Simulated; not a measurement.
`N[SiH2]C=S` → `C=S` + `N[SiH]`  (silylene formation by 1,1-elimination)

Gas-phase electronic energies from the program, PBE0-D4/def2-TZVP geometries. CCSD(T)/CBS adds triple-zeta CCSD(T) − MP2 to the extrapolated MP2 energy (def2 sets, frozen cores). This one scheme is used for every species. Functionals use def2-TZVPP. HSE06 is defined as in plane-wave codes. One conformer a species, not always the lowest.

```json
{"level": "r2SCANh-D4", "ΔE (kJ/mol)": "177.1", "difference from CCSD(T)/CBS": "15.6"}
{"level": "BHLYP-D4", "ΔE (kJ/mol)": "168.5", "difference from CCSD(T)/CBS": "7.0"}
{"level": "CAM-B3LYP-D4", "ΔE (kJ/mol)": "161.8", "difference from CCSD(T)/CBS": "0.3"}
{"level": "B2PLYP", "ΔE (kJ/mol)": "151.4", "difference from CCSD(T)/CBS": "-10.1"}
{"level": "HSE06", "ΔE (kJ/mol)": "161.2", "difference from CCSD(T)/CBS": "-0.3"}
{"level": "MP2/def2-SVP", "ΔE (kJ/mol)": "154.7", "difference from CCSD(T)/CBS": "-6.8"}
{"level": "HF/def2-TZVPP", "ΔE (kJ/mol)": "147.0", "difference from CCSD(T)/CBS": "-14.5"}
{"level": "SCS-MP2/def2-QZVPP", "ΔE (kJ/mol)": "165.1", "difference from CCSD(T)/CBS": "3.6"}
{"level": "HF/CBS(def2)", "ΔE (kJ/mol)": "147.6", "difference from CCSD(T)/CBS": "-13.9"}
{"level": "CCSD/CBS(def2)", "ΔE (kJ/mol)": "159.2", "difference from CCSD(T)/CBS": "-2.3"}
{"level": "CCSD(T)/CBS", "ΔE (kJ/mol)": "161.5", "difference from CCSD(T)/CBS": "0"}
```

Largest T1 diagnostic among the species: 0.016.

From r2SCAN to r2SCAN0 (25 % exact exchange), in def2-TZVPP and without D4, ΔE moves by +4.0 kJ/mol. The D4 term adds +16.0 kJ/mol with B3LYP and +8.6 kJ/mol with PBE0; it sums over pairs of atoms, weighted by their polarisabilities, and B3LYP, whose exchange is more repulsive, gets the larger term. Leaving LDA and LC-ωPBE aside and taking each functional with its dispersion term where it has one, the values, not all of them listed here, spread over 37.0 kJ/mol, from BLYP-D4 to r2SCAN0-D4. LDA lies +36.0 kJ/mol from PBE without D4.

B3LYP here is the variant with VWN-RPA as its local correlation; programs differ in this.

CCSD(T)/CBS has its own doubt, a few kJ/mol and more with outer-core shells, so smaller differences from it don't rank the levels.

Wall-clock times of runs on species here (4 to 9 atoms): CCSD(T)/def2-SVP single point (3 runs), 0.3 to 3.1 s each; B3LYP-D4/def2-TZVPP single point (3 runs), 0.85 to 6 s each; CAM-B3LYP-D4/def2-TZVPP single point (3 runs), 0.75 to 4.5 s each; r2SCANh-D4/def2-TZVPP single point (3 runs), 1.3 to 7 s each; PBE0-D4/def2-TZVP relaxation (3 runs), 3.9 to 40 s each; MP2/def2-QZVPP single point, 27 s. They ran on 2 threads of AMD EPYC 7R13 or Arm Neoverse V1. The hosts were shared with other jobs. The program was a development build.
